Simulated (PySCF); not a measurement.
PySCF input for C3H3, SMILES C#C[CH2] (connectivity only; charge and spin as stated), charge +1, multiplicity 1, PBE/def2-TZVPD. Geometry: PBE0-D3(BJ)/def2-TZVP. The multiplicity is an assumed one; other spin states were not compared. The isomer is the one that the SMILES or the coordinates give; other isomers of the formula were not compared.

```python
import numpy as np
from pyscf import gto, scf, dft, lo
from pyscf.data import radii
from pyscf.prop.polarizability import rks as pol

mol = gto.M(
    atom='''
    C     0.00000000    0.00000000   -1.32801600
    C    -0.00000000   -0.00000000   -0.10399228
    C    -0.00000000    0.00000000    1.23569288
    H     0.00000000   -0.00000000   -2.40401824
    H     0.00000000   -0.93872460    1.79095532
    H     0.00000000    0.93872460    1.79095532
    ''',
    basis='def2-TZVPD',
    charge=1,
    spin=0,
    symmetry=True,
    max_memory=1600,
    verbose=4,
)
mf = dft.RKS(mol, xc='pbe').density_fit(auxbasis='def2-universal-jkfit')
mf.grids.level = 3
mf.conv_tol = 1e-10
mf.max_cycle = 100
mf.kernel()
mf.analyze()

# [left out here: the lines that compute and print the populations, bond orders and multipoles]
```

Log of the run:

```
[...]
MO #25 (A1 #14), energy= 0.00510372349886978 occ= 0
MO #26 (B2 #6), energy= 0.0280052449685614 occ= 0
MO #27 (A2 #2), energy= 0.0311110423718512 occ= 0
MO #28 (A1 #15), energy= 0.0401522130514493 occ= 0
MO #29 (B1 #6), energy= 0.0481503093350639 occ= 0
MO #30 (B2 #7), energy= 0.0758532151861478 occ= 0
MO #31 (A1 #16), energy= 0.0772152825394376 occ= 0
MO #32 (A1 #17), energy= 0.0938818333103088 occ= 0
MO #33 (A1 #18), energy= 0.115931785363514 occ= 0
MO #34 (A1 #19), energy= 0.121584653267595 occ= 0
MO #35 (B2 #8), energy= 0.123582383188289 occ= 0
MO #36 (B1 #7), energy= 0.135298108783853 occ= 0
MO #37 (A1 #20), energy= 0.148927953443593 occ= 0
MO #38 (A2 #3), energy= 0.156658982615135 occ= 0
MO #39 (B1 #8), energy= 0.162316716038468 occ= 0
MO #40 (A1 #21), energy= 0.165538898326636 occ= 0
MO #41 (B2 #9), energy= 0.1800978088332 occ= 0
MO #42 (B2 #10), energy= 0.257447390941124 occ= 0
MO #43 (A1 #22), energy= 0.265434169428449 occ= 0
MO #44 (A2 #4), energy= 0.267783116151728 occ= 0
MO #45 (B1 #9), energy= 0.282851154811621 occ= 0
MO #46 (B1 #10), energy= 0.300617129981319 occ= 0
MO #47 (B2 #11), energy= 0.302933945881061 occ= 0
MO #48 (A1 #23), energy= 0.343210562310013 occ= 0
MO #49 (B2 #12), energy= 0.365943537099659 occ= 0
MO #50 (A1 #24), energy= 0.369205714642089 occ= 0
MO #51 (B1 #11), energy= 0.414007768444237 occ= 0
MO #52 (A1 #25), energy= 0.414860361605264 occ= 0
MO #53 (A1 #26), energy= 0.419912921066641 occ= 0
MO #54 (B2 #13), energy= 0.450278101053464 occ= 0
MO #55 (A2 #5), energy= 0.452779557317914 occ= 0
MO #56 (A1 #27), energy= 0.46315469457619 occ= 0
MO #57 (A1 #28), energy= 0.467558768621241 occ= 0
MO #58 (B2 #14), energy= 0.483403766758826 occ= 0
MO #59 (A1 #29), energy= 0.506959507329444 occ= 0
MO #60 (A1 #30), energy= 0.536319986073696 occ= 0
MO #61 (A2 #6), energy= 0.593242631473108 occ= 0
MO #62 (B1 #12), energy= 0.632712059997225 occ= 0
MO #63 (A1 #31), energy= 0.667362578724227 occ= 0
MO #64 (A1 #32), energy= 0.672783136096108 occ= 0
MO #65 (B2 #15), energy= 0.700487158585853 occ= 0
MO #66 (B1 #13), energy= 0.745454915093729 occ= 0
MO #67 (A2 #7), energy= 0.797334553965542 occ= 0
MO #68 (B2 #16), energy= 0.830582468556261 occ= 0
MO #69 (A1 #33), energy= 0.883522896385596 occ= 0
MO #70 (A1 #34), energy= 1.00747142201561 occ= 0
MO #71 (B2 #17), energy= 1.12122911541905 occ= 0
MO #72 (A1 #35), energy= 1.13769257481284 occ= 0
MO #73 (B1 #14), energy= 1.14194599333736 occ= 0
MO #74 (B1 #15), energy= 1.18721254797528 occ= 0
MO #75 (A1 #36), energy= 1.30656409476706 occ= 0
MO #76 (B2 #18), energy= 1.33515314708779 occ= 0
MO #77 (B1 #16), energy= 1.45263724681395 occ= 0
MO #78 (B2 #19), energy= 1.47935247932521 occ= 0
MO #79 (A1 #37), energy= 1.48082482968946 occ= 0
MO #80 (A1 #38), energy= 1.50254826093564 occ= 0
MO #81 (B1 #17), energy= 1.52177416196127 occ= 0
MO #82 (B2 #20), energy= 1.53486047864223 occ= 0
MO #83 (A1 #39), energy= 1.5566820373151 occ= 0
MO #84 (B1 #18), energy= 1.56378599749859 occ= 0
MO #85 (A2 #8), energy= 1.62405517986337 occ= 0
MO #86 (A1 #40), energy= 1.632835450428 occ= 0
MO #87 (A1 #41), energy= 1.84495707259871 occ= 0
MO #88 (B2 #21), energy= 1.84813030081923 occ= 0
MO #89 (A1 #42), energy= 1.99627922038729 occ= 0
MO #90 (B1 #19), energy= 2.01929566173776 occ= 0
MO #91 (B2 #22), energy= 2.07113285277401 occ= 0
MO #92 (B1 #20), energy= 2.1530174783772 occ= 0
MO #93 (B2 #23), energy= 2.16617534731465 occ= 0
MO #94 (A1 #43), energy= 2.2062337964346 occ= 0
MO #95 (B2 #24), energy= 2.25509259082138 occ= 0
MO #96 (A2 #9), energy= 2.25831604051669 occ= 0
MO #97 (A1 #44), energy= 2.32313191029233 occ= 0
MO #98 (B2 #25), energy= 2.35465607783907 occ= 0
MO #99 (A1 #45), energy= 2.38942137847027 occ= 0
MO #100 (B1 #21), energy= 2.43235520198837 occ= 0
MO #101 (B1 #22), energy= 2.50376581766978 occ= 0
MO #102 (A1 #46), energy= 2.52729330329421 occ= 0
MO #103 (B2 #26), energy= 2.55362564841455 occ= 0
MO #104 (A2 #10), energy= 2.58145741964887 occ= 0
MO #105 (B1 #23), energy= 2.60117899207838 occ= 0
MO #106 (A1 #47), energy= 2.64647149253529 occ= 0
MO #107 (A2 #11), energy= 2.73249091014013 occ= 0
MO #108 (A1 #48), energy= 2.7346557671705 occ= 0
MO #109 (B2 #27), energy= 2.74719655454443 occ= 0
MO #110 (A1 #49), energy= 2.78476044307147 occ= 0
MO #111 (B2 #28), energy= 2.79971152366136 occ= 0
MO #112 (A2 #12), energy= 2.8270263140154 occ= 0
MO #113 (A1 #50), energy= 2.83554660530505 occ= 0
MO #114 (B1 #24), energy= 2.87524126413328 occ= 0
MO #115 (A2 #13), energy= 2.95345098577967 occ= 0
MO #116 (B1 #25), energy= 3.01638343421397 occ= 0
MO #117 (B2 #29), energy= 3.03292339941736 occ= 0
MO #118 (A1 #51), energy= 3.03757507070818 occ= 0
MO #119 (A1 #52), energy= 3.07233042522516 occ= 0
MO #120 (B1 #26), energy= 3.12975391405902 occ= 0
MO #121 (B2 #30), energy= 3.26663467550685 occ= 0
MO #122 (A1 #53), energy= 3.33478351247746 occ= 0
MO #123 (A1 #54), energy= 3.55408445062425 occ= 0
MO #124 (A2 #14), energy= 3.5869003745742 occ= 0
MO #125 (A1 #55), energy= 3.82780449181578 occ= 0
MO #126 (B2 #31), energy= 3.83484937017386 occ= 0
MO #127 (B1 #27), energy= 4.08727607177282 occ= 0
MO #128 (B2 #32), energy= 4.18304302758638 occ= 0
MO #129 (A1 #56), energy= 4.30715156036582 occ= 0
MO #130 (A1 #57), energy= 4.42927250951657 occ= 0
MO #131 (B1 #28), energy= 4.67725882600478 occ= 0
MO #132 (B2 #33), energy= 4.72150982246318 occ= 0
MO #133 (A1 #58), energy= 4.77496898643174 occ= 0
MO #134 (A1 #59), energy= 5.21468648909108 occ= 0
MO #135 (A1 #60), energy= 21.9557016536272 occ= 0
MO #136 (A1 #61), energy= 22.0220770869885 occ= 0
MO #137 (A1 #62), energy= 23.1746845260008 occ= 0
 ** Mulliken pop on meta-lowdin orthogonal AOs  **
 ** Mulliken pop  **
pop of  0 C 1s            1.99985
pop of  0 C 2s            1.05361
pop of  0 C 3s            0.00736
pop of  0 C 4s            0.00151
pop of  0 C 5s            0.00030
pop of  0 C 6s            0.00010
pop of  0 C 2px           0.51260
pop of  0 C 2py           1.06538
pop of  0 C 2pz           1.17752
pop of  0 C 3px           0.00258
pop of  0 C 3py           0.00192
pop of  0 C 3pz           0.00671
pop of  0 C 4px           0.00000
pop of  0 C 4py           0.00017
pop of  0 C 4pz           0.00261
pop of  0 C 3dxy          0.00000
pop of  0 C 3dyz          0.00054
pop of  0 C 3dz^2         0.00406
pop of  0 C 3dxz          0.00024
pop of  0 C 3dx2-y2       0.00002
pop of  0 C 4dxy          0.00000
pop of  0 C 4dyz          0.00054
pop of  0 C 4dz^2         0.00056
pop of  0 C 4dxz          0.00039
pop of  0 C 4dx2-y2       0.00000
pop of  0 C 5dxy          0.00000
pop of  0 C 5dyz          0.00063
pop of  0 C 5dz^2         0.00100
pop of  0 C 5dxz          0.00013
pop of  0 C 5dx2-y2       0.00000
pop of  0 C 4f-3          0.00000
pop of  0 C 4f-2          0.00000
pop of  0 C 4f-1          0.00050
pop of  0 C 4f+0          0.00366
pop of  0 C 4f+1          0.00019
pop of  0 C 4f+2          0.00001
pop of  0 C 4f+3          0.00000
pop of  1 C 1s            1.99984
pop of  1 C 2s            0.89905
pop of  1 C 3s            0.00781
pop of  1 C 4s            0.00153
pop of  1 C 5s            0.00097
pop of  1 C 6s            0.00026
pop of  1 C 2px           0.96279
pop of  1 C 2py           0.95758
pop of  1 C 2pz           1.08266
pop of  1 C 3px           0.00217
pop of  1 C 3py           0.00430
pop of  1 C 3pz           0.00531
pop of  1 C 4px           0.00009
pop of  1 C 4py           0.00009
pop of  1 C 4pz           0.00185
pop of  1 C 3dxy          0.00000
pop of  1 C 3dyz          0.00030
pop of  1 C 3dz^2         0.00405
pop of  1 C 3dxz          0.00000
pop of  1 C 3dx2-y2       0.00002
pop of  1 C 4dxy          0.00000
pop of  1 C 4dyz          0.00143
pop of  1 C 4dz^2         0.00034
pop of  1 C 4dxz          0.00006
pop of  1 C 4dx2-y2       0.00001
pop of  1 C 5dxy          0.00000
pop of  1 C 5dyz          0.00044
pop of  1 C 5dz^2         0.00121
pop of  1 C 5dxz          0.00002
pop of  1 C 5dx2-y2       0.00002
pop of  1 C 4f-3          0.00000
pop of  1 C 4f-2          0.00000
pop of  1 C 4f-1          0.00091
pop of  1 C 4f+0          0.00368
pop of  1 C 4f+1          0.00126
pop of  1 C 4f+2          0.00002
pop of  1 C 4f+3          0.00000
pop of  2 C 1s            1.99985
pop of  2 C 2s            1.07226
pop of  2 C 3s            0.00502
pop of  2 C 4s            0.00203
pop of  2 C 5s            0.00029
pop of  2 C 6s            0.00015
pop of  2 C 2px           0.51405
pop of  2 C 2py           1.21055
pop of  2 C 2pz           1.09125
pop of  2 C 3px           0.00123
pop of  2 C 3py           0.00545
pop of  2 C 3pz           0.00675
pop of  2 C 4px           0.00004
pop of  2 C 4py           0.00078
pop of  2 C 4pz           0.00239
pop of  2 C 3dxy          0.00000
pop of  2 C 3dyz          0.00089
pop of  2 C 3dz^2         0.00341
pop of  2 C 3dxz          0.00039
pop of  2 C 3dx2-y2       0.00205
pop of  2 C 4dxy          0.00000
pop of  2 C 4dyz          0.00063
pop of  2 C 4dz^2         0.00031
pop of  2 C 4dxz          0.00027
pop of  2 C 4dx2-y2       0.00008
pop of  2 C 5dxy          0.00000
pop of  2 C 5dyz          0.00021
pop of  2 C 5dz^2         0.00066
pop of  2 C 5dxz          0.00022
pop of  2 C 5dx2-y2       0.00030
pop of  2 C 4f-3          0.00052
pop of  2 C 4f-2          0.00000
pop of  2 C 4f-1          0.00032
pop of  2 C 4f+0          0.00100
pop of  2 C 4f+1          0.00005
pop of  2 C 4f+2          0.00091
pop of  2 C 4f+3          0.00005
pop of  3 H 1s            0.72723
pop of  3 H 2s            0.00961
pop of  3 H 3s            0.00565
pop of  3 H 2px           0.00007
pop of  3 H 2py           0.00007
pop of  3 H 2pz           0.00131
pop of  3 H 3px           0.00046
pop of  3 H 3py           0.00040
pop of  3 H 3pz           0.00134
pop of  4 H 1s            0.75515
pop of  4 H 2s            0.00792
pop of  4 H 3s            0.00451
pop of  4 H 2px           0.00000
pop of  4 H 2py           0.00110
pop of  4 H 2pz           0.00122
pop of  4 H 3px           0.00032
pop of  4 H 3py           0.00082
pop of  4 H 3pz           0.00130
pop of  5 H 1s            0.75515
pop of  5 H 2s            0.00792
pop of  5 H 3s            0.00451
pop of  5 H 2px           0.00000
pop of  5 H 2py           0.00110
pop of  5 H 2pz           0.00122
pop of  5 H 3px           0.00032
pop of  5 H 3py           0.00082
pop of  5 H 3pz           0.00130
 [note: PySCF takes these on meta-Lowdin orbitals]
 ** Mulliken atomic charges  **
charge of    0C =      0.15533
charge of    1C =      0.05993
charge of    2C =      0.07560
charge of    3H =      0.25385
charge of    4H =      0.22764
charge of    5H =      0.22764

WARN: System has nonzero charge 1; the dipole moment is origin-dependent.
Location of origin: [0. 0. 0.]

Dipole moment(X, Y, Z, Debye):  0.00000,  0.00000,  0.37107
Mulliken charges [ 0.0864  0.1872 -0.2173  0.3564  0.2937  0.2937] spin [0. 0. 0. 0. 0. 0.]
lowdin charges [ 0.3709 -0.0201  0.2791  0.1093  0.1304  0.1304] spin [0. 0. 0. 0. 0. 0.]
meta_lowdin charges [0.1553 0.0599 0.0756 0.2539 0.2276 0.2276] spin [0. 0. 0. 0. 0. 0.]
IAO charges [ 1.262e-01  5.530e-02 -1.000e-04  2.891e-01  2.647e-01  2.647e-01] spin [0. 0. 0. 0. 0. 0.]
bond order C1-C2: Mayer 2.517, Wiberg (Lowdin) 2.435
bond order C1-C3: Mayer 0.217, Wiberg (Lowdin) 0.666
bond order C2-C3: Mayer 1.598, Wiberg (Lowdin) 1.843
bond order C1-H4: Mayer 0.824, Wiberg (Lowdin) 0.919
bond order C2-H4: Mayer 0.038, Wiberg (Lowdin) 0.253
bond order C2-H5: Mayer 0.026, Wiberg (Lowdin) 0.226
bond order C3-H5: Mayer 0.859, Wiberg (Lowdin) 0.847
bond order C2-H6: Mayer 0.026, Wiberg (Lowdin) 0.226
bond order C3-H6: Mayer 0.859, Wiberg (Lowdin) 0.847
bond order H5-H6: Mayer 0.002, Wiberg (Lowdin) 0.104
dipole / D [ 0.     -0.      0.3711] traceless quadrupole (Buckingham) / D A [[-8.48   0.     0.   ]
 [ 0.    -7.346 -0.   ]
 [ 0.    -0.    15.826]]
ESP charges [-0.0228  0.1319  0.1221  0.349   0.2099  0.2099]
Isotropic polarizability 29.9906091522
Polarizability anisotropy 31.4858607191
```

Self-consistency was reached.

Cost: about 21 core-seconds (a rough figure).
